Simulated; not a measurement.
**Nudged elastic band run: AlCl3H4Si**

input.yaml

```yaml
crystal:
  periodic: [false, false, false]
  atoms:
    - { symbol: Al, position_ang: [-0.064378, 0.186232, 0.296219] }
    - { symbol: Cl, position_ang: [0.23415, 1.477393, 1.93521] }
    - { symbol: Cl, position_ang: [1.573862, -0.268589, -0.966318] }
    - { symbol: Cl, position_ang: [-2.015681, -0.06828, -0.469578] }
    - { symbol: Si, position_ang: [0.176133, -2.871776, 1.054249] }
    - { symbol: H, position_ang: [-0.226467, -3.034283, -0.37495] }
    - { symbol: H, position_ang: [1.611749, -3.214314, 1.300665] }
    - { symbol: H, position_ang: [-0.753456, -3.592192, 1.984222] }
    - { symbol: H, position_ang: [0.027488, -1.395191, 1.456282] }
basis:
  gaussian: { orbitals: def2-SVP }
hamiltonian:
  xc: pbe
neb:
  order_check: false
  images: 5
  f_tol: 0.05
  max_iterations: 60
  max_displacement: 0.5
  optimiser: fire
  final_atoms:
    - { symbol: Al, position_ang: [0.12337199, -0.75141891, -0.00378588] }
    - { symbol: Cl, position_ang: [0.31035611, 0.53085193, 2.26249415] }
    - { symbol: Cl, position_ang: [1.57600529, 0.18555232, -1.23742261] }
    - { symbol: Cl, position_ang: [-1.85999971, 0.17689775, -0.13105426] }
    - { symbol: Si, position_ang: [0.29314587, -3.05388897, 0.77228279] }
    - { symbol: H, position_ang: [0.01938848, -4.04457024, -0.33022839] }
    - { symbol: H, position_ang: [1.67369385, -3.32134426, 1.31430641] }
    - { symbol: H, position_ang: [-0.70100018, -3.29681884, 1.8794429] }
    - { symbol: H, position_ang: [-0.87156169, 0.79373923, 1.68996587] }
  initial_path:
    images:
      - { positions_ang: [[-0.064378, 0.186232, 0.296219], [0.23415, 1.477393, 1.93521], [1.573862, -0.268589, -0.966318], [-2.015681, -0.06828, -0.469578], [0.176133, -2.871776, 1.054249], [-0.226467, -3.034283, -0.37495], [1.611749, -3.214314, 1.300665], [-0.753456, -3.592192, 1.984222], [0.027488, -1.395191, 1.456282]] }
      - { positions_ang: [[-0.05436591, 0.11590544, 0.18247654], [0.16022023, 1.00517758, 2.13452391], [1.67461788, -0.19010679, -1.04258973], [-2.00551397, -0.0756031, -0.6874831], [0.16019243, -2.74052336, 0.98952857], [-0.37250416, -3.14414001, -0.24576992], [1.58198179, -3.11331343, 1.14907652], [-0.62969302, -3.23749087, 2.06516876], [0.04846473, -1.40090544, 1.67106945]] }
      - { positions_ang: [[-0.04435382, 0.04557889, 0.06873408], [0.08629045, 0.53296216, 2.33383782], [1.77537377, -0.11162458, -1.11886146], [-1.99534695, -0.08292621, -0.90538819], [0.14425185, -2.60927073, 0.92480813], [-0.51854131, -3.25399703, -0.11658983], [1.55221459, -3.01231287, 0.99748804], [-0.50593004, -2.88278975, 2.14611551], [0.06944146, -1.40661989, 1.8858569]] }
      - { positions_ang: [[-0.03434173, -0.02474767, -0.04500839], [0.01236068, 0.06074674, 2.53315173], [1.87612965, -0.03314236, -1.1951332], [-1.98517992, -0.09024931, -1.12329329], [0.12831128, -2.47801809, 0.8600877], [-0.66457847, -3.36385404, 0.01259025], [1.52244738, -2.9113123, 0.84589956], [-0.38216706, -2.52808862, 2.22706227], [0.09041819, -1.41233433, 2.10064435]] }
      - { positions_ang: [[0.01822951, -0.26697142, -0.03126755], [0.11169249, 0.21744847, 2.44293254], [1.7760882, 0.03975586, -1.20922967], [-1.94345318, -0.00120029, -0.79254694], [0.18325614, -2.66997505, 0.8308194], [-0.43658949, -3.59075944, -0.10168263], [1.57286287, -3.04798962, 1.00203518], [-0.48844477, -2.78433203, 2.11118915], [-0.23024177, -0.67697648, 1.96375153]] }
      - { positions_ang: [[0.07080075, -0.50919517, -0.01752671], [0.2110243, 0.3741502, 2.35271335], [1.67604674, 0.11265409, -1.22332614], [-1.90172645, 0.08784873, -0.4618006], [0.23820101, -2.86193201, 0.8015511], [-0.2086005, -3.81766484, -0.21595551], [1.62327836, -3.18466694, 1.1581708], [-0.59472248, -3.04057544, 1.99531603], [-0.55090173, 0.05838137, 1.8268587]] }
      - { positions_ang: [[0.12337199, -0.75141891, -0.00378588], [0.31035611, 0.53085193, 2.26249415], [1.57600529, 0.18555232, -1.23742261], [-1.85999971, 0.17689775, -0.13105426], [0.29314587, -3.05388897, 0.77228279], [0.01938848, -4.04457024, -0.33022839], [1.67369385, -3.32134426, 1.31430641], [-0.70100018, -3.29681884, 1.8794429], [-0.87156169, 0.79373923, 1.68996587]] }
```

Launched with:

```bash
$ dft run input.yaml --threads 4 --pin off --max-ram 5120MiB --backend cpu --events-out ev --progress --plain --runs-dir out
```

Output, in part (warnings, iteration lines):

```
NEB end point (image 0): max|allowed force component| = 2.223e-2 eV/Å (the criterion of neb.relax_end_points is 1.000e-2)
NEB end point (image 6): max|allowed force component| = 3.122e-2 eV/Å (the criterion of neb.relax_end_points is 1.000e-2)
NEB iter   1: max|band force component| = 1.933e1 eV/Å  barrier→ = 4.9535 eV  barrier← = 3.7874 eV  Δτ_max = 0.3620 Å  (173 SCF iters)
NEB iter   2: max|band force component| = 2.355e0 eV/Å  barrier→ = 2.9357 eV  barrier← = 1.7695 eV  Δτ_max = 0.0116 Å  (147 SCF iters)
NEB iter   3: max|band force component| = 2.366e0 eV/Å  barrier→ = 2.8779 eV  barrier← = 1.7117 eV  Δτ_max = 0.0232 Å  (136 SCF iters)
NEB iter   4: max|band force component| = 2.362e0 eV/Å  barrier→ = 2.7722 eV  barrier← = 1.6061 eV  Δτ_max = 0.0348 Å  (140 SCF iters)
NEB iter   5: max|band force component| = 2.271e0 eV/Å  barrier→ = 2.6360 eV  barrier← = 1.4698 eV  Δτ_max = 0.0461 Å  (138 SCF iters)
NEB iter   6: max|band force component| = 1.922e0 eV/Å  barrier→ = 2.4896 eV  barrier← = 1.3235 eV  Δτ_max = 0.0555 Å  (139 SCF iters)
NEB iter   7: max|band force component| = 1.195e0 eV/Å  barrier→ = 2.3515 eV  barrier← = 1.1854 eV  Δτ_max = 0.0588 Å  (137 SCF iters)
NEB iter   8: max|band force component| = 1.315e0 eV/Å  barrier→ = 2.2320 eV  barrier← = 1.0659 eV  Δτ_max = 0.0056 Å  (137 SCF iters)
NEB iter   9: max|band force component| = 1.088e0 eV/Å  barrier→ = 2.2174 eV  barrier← = 1.0513 eV  Δτ_max = 0.0103 Å  (113 SCF iters)
NEB iter  10: max|band force component| = 7.435e-1 eV/Å  barrier→ = 2.1892 eV  barrier← = 1.0231 eV  Δτ_max = 0.0132 Å  (134 SCF iters)
NEB iter  11: max|band force component| = 6.909e-1 eV/Å  barrier→ = 2.1493 eV  barrier← = 0.9831 eV  Δτ_max = 0.0144 Å  (137 SCF iters)
NEB iter  12: max|band force component| = 7.161e-1 eV/Å  barrier→ = 2.1001 eV  barrier← = 0.9339 eV  Δτ_max = 0.0175 Å  (136 SCF iters)
NEB iter  13: max|band force component| = 7.810e-1 eV/Å  barrier→ = 2.0446 eV  barrier← = 0.8784 eV  Δτ_max = 0.0202 Å  (135 SCF iters)
NEB iter  14: max|band force component| = 7.637e-1 eV/Å  barrier→ = 1.9857 eV  barrier← = 0.8196 eV  Δτ_max = 0.0250 Å  (136 SCF iters)
NEB iter  15: max|band force component| = 6.561e-1 eV/Å  barrier→ = 1.9193 eV  barrier← = 0.7532 eV  Δτ_max = 0.0303 Å  (133 SCF iters)
NEB iter  16: max|band force component| = 5.078e-1 eV/Å  barrier→ = 1.8467 eV  barrier← = 0.6806 eV  CI = image 3  Δτ_max = 0.0291 Å  (134 SCF iters)
NEB iter  17: max|band force component| = 5.204e-1 eV/Å  barrier→ = 1.7844 eV  barrier← = 0.6183 eV  CI = image 3  Δτ_max = 0.0337 Å  (135 SCF iters)
NEB iter  18: max|band force component| = 7.264e-1 eV/Å  barrier→ = 1.7320 eV  barrier← = 0.5659 eV  CI = image 3  Δτ_max = 0.0405 Å  (134 SCF iters)
NEB iter  19: max|band force component| = 4.479e-1 eV/Å  barrier→ = 1.6898 eV  barrier← = 0.5237 eV  CI = image 3  Δτ_max = 0.0481 Å  (134 SCF iters)
NEB iter  20: max|band force component| = 4.979e-1 eV/Å  barrier→ = 1.6590 eV  barrier← = 0.4929 eV  CI = image 3  Δτ_max = 0.0535 Å  (133 SCF iters)
NEB iter  21: max|band force component| = 6.252e-1 eV/Å  barrier→ = 1.6389 eV  barrier← = 0.4728 eV  CI = image 3  Δτ_max = 0.0639 Å  (134 SCF iters)
NEB iter  22: max|band force component| = 6.050e-1 eV/Å  barrier→ = 1.6234 eV  barrier← = 0.4573 eV  CI = image 3  Δτ_max = 0.0756 Å  (132 SCF iters)
NEB iter  23: max|band force component| = 6.748e-1 eV/Å  barrier→ = 1.6009 eV  barrier← = 0.4348 eV  CI = image 3  Δτ_max = 0.0137 Å  (132 SCF iters)
NEB iter  24: max|band force component| = 6.361e-1 eV/Å  barrier→ = 1.5830 eV  barrier← = 0.4169 eV  CI = image 3  Δτ_max = 0.0268 Å  (131 SCF iters)
NEB iter  25: max|band force component| = 5.620e-1 eV/Å  barrier→ = 1.5541 eV  barrier← = 0.3880 eV  CI = image 3  Δτ_max = 0.0383 Å  (136 SCF iters)
NEB iter  26: max|band force component| = 4.605e-1 eV/Å  barrier→ = 1.5255 eV  barrier← = 0.3594 eV  CI = image 3  Δτ_max = 0.0474 Å  (134 SCF iters)
NEB iter  27: max|band force component| = 3.463e-1 eV/Å  barrier→ = 1.5070 eV  barrier← = 0.3409 eV  CI = image 3  Δτ_max = 0.0525 Å  (135 SCF iters)
NEB iter  28: max|band force component| = 3.791e-1 eV/Å  barrier→ = 1.5034 eV  barrier← = 0.3373 eV  CI = image 3  Δτ_max = 0.0520 Å  (133 SCF iters)
NEB iter  29: max|band force component| = 3.695e-1 eV/Å  barrier→ = 1.5116 eV  barrier← = 0.3455 eV  CI = image 3  Δτ_max = 0.0081 Å  (132 SCF iters)
NEB iter  30: max|band force component| = 3.440e-1 eV/Å  barrier→ = 1.5082 eV  barrier← = 0.3421 eV  CI = image 3  Δτ_max = 0.0160 Å  (125 SCF iters)
NEB iter  31: max|band force component| = 2.946e-1 eV/Å  barrier→ = 1.5024 eV  barrier← = 0.3363 eV  CI = image 3  Δτ_max = 0.0237 Å  (128 SCF iters)
NEB iter  32: max|band force component| = 3.022e-1 eV/Å  barrier→ = 1.4952 eV  barrier← = 0.3291 eV  CI = image 3  Δτ_max = 0.0305 Å  (137 SCF iters)
NEB iter  33: max|band force component| = 3.070e-1 eV/Å  barrier→ = 1.4873 eV  barrier← = 0.3212 eV  CI = image 3  Δτ_max = 0.0362 Å  (136 SCF iters)
NEB iter  34: max|band force component| = 3.003e-1 eV/Å  barrier→ = 1.4793 eV  barrier← = 0.3132 eV  CI = image 3  Δτ_max = 0.0407 Å  (135 SCF iters)
NEB iter  35: max|band force component| = 2.888e-1 eV/Å  barrier→ = 1.4715 eV  barrier← = 0.3054 eV  CI = image 3  Δτ_max = 0.0492 Å  (132 SCF iters)
NEB iter  36: max|band force component| = 2.946e-1 eV/Å  barrier→ = 1.4631 eV  barrier← = 0.2969 eV  CI = image 3  Δτ_max = 0.0593 Å  (131 SCF iters)
NEB iter  37: max|band force component| = 2.859e-1 eV/Å  barrier→ = 1.4543 eV  barrier← = 0.2882 eV  CI = image 3  Δτ_max = 0.0749 Å  (131 SCF iters)
NEB iter  38: max|band force component| = 2.629e-1 eV/Å  barrier→ = 1.4459 eV  barrier← = 0.2798 eV  CI = image 3  Δτ_max = 0.0909 Å  (131 SCF iters)
NEB iter  39: max|band force component| = 2.264e-1 eV/Å  barrier→ = 1.4389 eV  barrier← = 0.2728 eV  CI = image 3  Δτ_max = 0.1106 Å  (130 SCF iters)
NEB iter  40: max|band force component| = 2.972e-1 eV/Å  barrier→ = 1.4329 eV  barrier← = 0.2668 eV  CI = image 3  Δτ_max = 0.0211 Å  (131 SCF iters)
NEB iter  41: max|band force component| = 5.226e-1 eV/Å  barrier→ = 1.4276 eV  barrier← = 0.2615 eV  CI = image 3  Δτ_max = 0.0086 Å  (128 SCF iters)
NEB iter  42: max|band force component| = 1.837e-1 eV/Å  barrier→ = 1.4263 eV  barrier← = 0.2602 eV  CI = image 3  Δτ_max = 0.0103 Å  (105 SCF iters)
NEB iter  43: max|band force component| = 2.832e-1 eV/Å  barrier→ = 1.4238 eV  barrier← = 0.2577 eV  CI = image 3  Δτ_max = 0.0051 Å  (116 SCF iters)
NEB iter  44: max|band force component| = 1.790e-1 eV/Å  barrier→ = 1.4226 eV  barrier← = 0.2565 eV  CI = image 3  Δτ_max = 0.0068 Å  (104 SCF iters)
NEB iter  45: max|band force component| = 1.785e-1 eV/Å  barrier→ = 1.4202 eV  barrier← = 0.2541 eV  CI = image 3  Δτ_max = 0.0026 Å  (116 SCF iters)
NEB iter  46: max|band force component| = 1.777e-1 eV/Å  barrier→ = 1.4190 eV  barrier← = 0.2529 eV  CI = image 3  Δτ_max = 0.0050 Å  (98 SCF iters)
NEB iter  47: max|band force component| = 1.762e-1 eV/Å  barrier→ = 1.4167 eV  barrier← = 0.2506 eV  CI = image 3  Δτ_max = 0.0024 Å  (116 SCF iters)
NEB iter  48: max|band force component| = 1.757e-1 eV/Å  barrier→ = 1.4155 eV  barrier← = 0.2494 eV  CI = image 3  Δτ_max = 0.0048 Å  (94 SCF iters)
NEB iter  49: max|band force component| = 1.746e-1 eV/Å  barrier→ = 1.4131 eV  barrier← = 0.2470 eV  CI = image 3  Δτ_max = 0.0072 Å  (106 SCF iters)
NEB iter  50: max|band force component| = 1.729e-1 eV/Å  barrier→ = 1.4096 eV  barrier← = 0.2435 eV  CI = image 3  Δτ_max = 0.0095 Å  (107 SCF iters)
NEB iter  51: max|band force component| = 1.704e-1 eV/Å  barrier→ = 1.4049 eV  barrier← = 0.2388 eV  CI = image 3  Δτ_max = 0.0118 Å  (117 SCF iters)
NEB iter  52: max|band force component| = 1.672e-1 eV/Å  barrier→ = 1.3992 eV  barrier← = 0.2331 eV  CI = image 3  Δτ_max = 0.0141 Å  (115 SCF iters)
NEB iter  53: max|band force component| = 1.633e-1 eV/Å  barrier→ = 1.3925 eV  barrier← = 0.2264 eV  CI = image 3  Δτ_max = 0.0185 Å  (115 SCF iters)
NEB iter  54: max|band force component| = 1.582e-1 eV/Å  barrier→ = 1.3840 eV  barrier← = 0.2179 eV  CI = image 3  Δτ_max = 0.0241 Å  (121 SCF iters)
NEB iter  55: max|band force component| = 1.514e-1 eV/Å  barrier→ = 1.3737 eV  barrier← = 0.2076 eV  CI = image 3  Δτ_max = 0.0309 Å  (133 SCF iters)
NEB iter  56: max|band force component| = 1.479e-1 eV/Å  barrier→ = 1.3617 eV  barrier← = 0.1956 eV  CI = image 3  Δτ_max = 0.0393 Å  (133 SCF iters)
NEB iter  57: max|band force component| = 1.443e-1 eV/Å  barrier→ = 1.3485 eV  barrier← = 0.1824 eV  CI = image 3  Δτ_max = 0.0496 Å  (133 SCF iters)
NEB iter  58: max|band force component| = 1.321e-1 eV/Å  barrier→ = 1.3353 eV  barrier← = 0.1692 eV  CI = image 3  Δτ_max = 0.0613 Å  (131 SCF iters)
NEB iter  59: max|band force component| = 1.156e-1 eV/Å  barrier→ = 1.3232 eV  barrier← = 0.1571 eV  CI = image 3  Δτ_max = 0.0732 Å  (131 SCF iters)
NEB iter  60: max|band force component| = 1.630e-1 eV/Å  barrier→ = 1.3131 eV  barrier← = 0.1470 eV  CI = image 3  Δτ_max = 0.0846 Å  (131 SCF iters)
Error: NEB band did not converge after 60 iterations: max|band force component| = 1.63e-1 eV/Å (threshold 5.0e-2); raise `neb.max_iterations` in a new run, which can start from the last band evaluated (`neb.initial_path`, with `crystal.atoms` and `neb.final_atoms` set to its first and last images), …
```

It did not converge within its limit. The band didn't meet its force threshold, so its energies are provisional: the largest band force was still 0.16 eV/Å, and over the last iterations the top moved between 1.31 and 1.34 eV. Neighbouring images lie up to 1.7 Å apart, so the band is torn or far too coarse. The orbitals stay closed-shell, which can raise the energy where a bond breaks towards radicals; this wasn't checked here.

Final band (atoms are numbered from 1 in the order of the input):

```tsv
image	path coordinate (Å)	energy (eV)	Al1–Cl2 (Å)	Si5–H9 (Å)	Al1–Si5 (Å)
0	0.00	0.00	2.11	1.54	3.16
1	1.67	0.07	2.11	1.53	3.33
2	3.36	0.51	2.15	1.54	3.09
3	5.05	1.31	2.65	2.47	2.45
4	6.64	1.29	2.61	2.55	2.46
5	8.22	1.27	2.71	3.48	2.44
6	9.80	1.17	2.61	4.12	2.44
```

Time of the run: 4.4 min on 4 threads of Arm Neoverse V2, on a shared host, peak memory 0.17 GiB.
